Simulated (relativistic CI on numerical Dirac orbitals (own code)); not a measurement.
**Electric-dipole transitions in Cn89+**

Calculated at this level of theory: Dirac-Coulomb-Breit CI, orbitals from a KLI potential per configuration, model QED (radiative potential, 1s self-energy scaled to tabulated hydrogen-like ionisation energies up to Z = 110 and extrapolated), unscaled Slater integrals (own radial code, finite nucleus).

Configurations in the expansion (outside the closed core [Ne]): 3s2 3p6 3d5, 3s2 3p5 3d6, 3s2 3p4 3d7, 3s 3p6 3d6, 3p6 3d7, 3s 3p5 3d7, 3s2 3p6 3d4 4s, 3s2 3p6 3d4 4p, 3s2 3p4 3d6 4s, 3s2 3p6 3d4 4d, 3s2 3p5 3d5 4s, 3s2 3p6 3d4 4f, 3s2 3p6 3d3 4s2, 3s2 3p4 3d6 4p, 3s2 3p5 3d5 4p, 3s2 3p6 3d3 4s 4p, 3s 3p5 3d6 4s, 3s2 3p6 3d3 4s 4d, 3s2 3p6 3d4 5s, 3s2 3p6 3d3 4p2, 3s2 3p5 3d4 4s2, 3s 3p6 3d5 4s, 3s2 3p6 3d4 5d, 3s2 3p6 3d4 5g, 3s2 3p6 3d3 4d2, 3p6 3d5 4s2. Levels of other configurations are missing.

```csv
λ vac (nm),Lower,Upper,A (s⁻¹),log gf,S velocity/length
0.24586,3s2 3p6 3d5 2D_5/2 [1],3s2 3p6 3d4 4p 2D°_5/2 [371],9.98e+13,-0.27,1.00
0.24672,3s2 3p6 3d5 2D_5/2 [1],3s2 3p6 3d4 4p 2G°_7/2 [364],6.30e+13,-0.34,0.99
0.35745,3s2 3p6 3d5 4G_11/2 [12],3s2 3p5 3d6 2G°_9/2 [285],9.67e+13,0.27,0.92
0.35846,3s2 3p6 3d5 2G_7/2 [20],3s2 3p5 3d6 2F°_5/2 [287],1.50e+14,0.24,0.93
0.35871,3s2 3p6 3d5 2I_13/2 [15],3s2 3p5 3d6 2H°_11/2 [283],1.79e+14,0.62,0.92
0.35988,3s2 3p5 3d6 2I°_13/2 [54],3s2 3p4 3d7 4G_11/2 [353],2.02e+14,0.67,0.93
0.35993,3s2 3p5 3d6 4I°_15/2 [48],3s2 3p4 3d7 4H_13/2 [350],2.37e+14,0.81,0.93
0.36042,3s2 3p6 3d5 4P_5/2 [2],3s2 3p5 3d6 4D°_7/2 [258],6.61e+13,0.01,0.97
0.36050,3s2 3p6 3d5 2H_11/2 [3],3s2 3p5 3d6 2G°_9/2 [259],1.62e+14,0.50,0.93
0.36054,3s2 3p6 3d5 2H_11/2 [38],3s2 3p5 3d6 2H°_11/2 [339],1.76e+14,0.61,0.97
0.36060,3s2 3p6 3d5 2H_11/2 [38],3s2 3p5 3d6 2G°_9/2 [338],1.60e+14,0.49,0.93
0.36070,3s2 3p6 3d5 4D_3/2 [5],3s2 3p5 3d6 4P°_3/2 [260],8.46e+13,-0.18,0.95
0.36072,3s2 3p5 3d6 2H°_11/2 [65],3s2 3p4 3d7 2G_9/2 [363],2.31e+14,0.65,0.94
0.36081,3s2 3p6 3d5 2G_9/2 [41],3s2 3p5 3d6 4D°_7/2 [342],1.71e+14,0.43,0.94
0.36189,3s2 3p6 3d5 2G_9/2 [6],3s2 3p5 3d6 2G°_9/2 [259],7.31e+13,0.16,0.97
0.36209,3s2 3p6 3d5 2G_7/2 [8],3s2 3p5 3d6 2D°_5/2 [261],1.43e+14,0.23,0.94
0.36212,3s2 3p6 3d5 4G_7/2 [4],3s2 3p5 3d6 4D°_7/2 [258],7.38e+13,0.06,0.97
0.36313,3s2 3p6 3d5 2H_9/2 [19],3s2 3p5 3d6 2H°_9/2 [280],8.21e+13,0.21,0.97
0.36333,3s2 3p6 3d5 2G_9/2 [6],3s2 3p5 3d6 4D°_7/2 [258],6.71e+13,0.03,0.93
0.36459,3s2 3p6 3d5 4G_11/2 [12],3s2 3p5 3d6 2H°_11/2 [271],5.27e+13,0.10,0.95
0.36475,3s2 3p6 3d5 2I_13/2 [15],3s2 3p5 3d6 2I°_13/2 [272],9.26e+13,0.41,0.96
0.36512,3s2 3p6 3d5 4G_9/2 [14],3s2 3p5 3d6 2H°_11/2 [271],4.82e+13,0.06,0.99
0.36547,3s2 3p6 3d5 4G_11/2 [12],3s2 3p5 3d6 4F°_9/2 [269],5.43e+13,0.04,0.93
0.37601,3s2 3p5 3d6 4H°_13/2 [46],3s 3p6 3d6 4G_11/2 [296],1.28e+14,0.51,0.95
0.37613,3s2 3p5 3d6 4G°_11/2 [25],3s 3p6 3d6 4F_9/2 [263],1.78e+14,0.58,0.96
0.37622,3s2 3p5 3d6 4D°_7/2 [29],3s 3p6 3d6 4P_5/2 [265],1.72e+14,0.34,0.98
0.37663,3s2 3p5 3d6 6F°_11/2 [43],3s 3p6 3d6 6D_9/2 [293],1.63e+14,0.54,0.96
1.0896,3s2 3p6 3d5 4P_5/2 [2],3s2 3p5 3d6 4D°_3/2 [76],8.22e+12,-0.23,0.86
1.0903,3s2 3p6 3d5 2H_11/2 [3],3s2 3p5 3d6 2G°_9/2 [81],8.75e+12,0.19,0.80
1.0919,3s2 3p6 3d5 4G_7/2 [4],3s2 3p5 3d6 2D°_5/2 [82],1.04e+13,0.05,0.83
1.0933,3s2 3p6 3d5 2G_9/2 [6],3s2 3p5 3d6 2F°_7/2 [83],1.21e+13,0.24,0.80
1.0937,3s2 3p6 3d5 4G_11/2 [12],3s2 3p5 3d6 2H°_9/2 [122],8.97e+12,0.21,0.81
1.0970,3s2 3p6 3d5 2I_13/2 [15],3s2 3p5 3d6 2H°_11/2 [124],1.21e+13,0.42,0.79
1.0980,3s2 3p6 3d5 2D_5/2 [1],3s2 3p5 3d6 2P°_3/2 [36],1.12e+13,-0.09,0.82
1.0983,3s2 3p6 3d5 4G_9/2 [14],3s2 3p5 3d6 2F°_7/2 [123],8.54e+12,0.09,0.84
1.0999,3s2 3p6 3d5 2D_5/2 [1],3s2 3p5 3d6 2D°_5/2 [35],1.34e+13,0.16,0.93
1.1115,3s2 3p6 3d5 2H_11/2 [3],3s2 3p5 3d6 2G°_9/2 [73],3.34e+12,-0.21,0.82
1.1125,3s2 3p5 3d6 2D°_5/2 [35],3s2 3p4 3d7 2D_5/2 [155],2.05e+13,0.36,0.86
1.1141,3s2 3p6 3d5 2H_11/2 [3],3s2 3p5 3d6 2H°_11/2 [72],1.02e+13,0.36,0.90
1.1152,3s2 3p5 3d6 4G°_11/2 [25],3s2 3p4 3d7 4G_11/2 [138],7.99e+12,0.25,0.94
1.1249,3s2 3p6 3d5 2G_9/2 [6],3s2 3p5 3d6 2G°_9/2 [73],5.75e+12,0.04,0.95
1.1309,3s2 3p6 3d5 2G_7/2 [8],3s2 3p5 3d6 2G°_7/2 [77],5.82e+12,-0.05,0.86
1.1353,3s2 3p6 3d5 2D_5/2 [1],3s2 3p5 3d6 2F°_7/2 [33],3.85e+12,-0.23,0.94
1.1431,3s2 3p6 3d5 4G_11/2 [12],3s2 3p5 3d6 4G°_11/2 [106],5.41e+12,0.10,0.87
1.1441,3s2 3p6 3d5 2I_13/2 [15],3s2 3p5 3d6 2I°_13/2 [108],5.91e+12,0.21,0.88
```

Terms are leading LS components. Brackets give the number of a level in order of energy, since labels repeat. The list gives strong lines, with weight on those to low levels, among the lowest 400 of 9887 levels, so that lines to higher ones, which can be the strongest, are missing. Levels whose partners in the same complex of configurations lie outside the list can be far off, and so can their lines. Rates are taken at the computed energies, electric ones in the length gauge. A velocity-to-length ratio far from 1 marks an uncertain rate.

At this charge energies of transitions that change n are usually good to better than 1 %, and those within a shell (Δn = 0) to a few per cent.

LS names give the leading component of a level, which can be under half, so a name can repeat, a term be missing and a line seem to break the LS rules.

Cost: the run behind this took 19 s of wall time on one thread (processor not recorded).
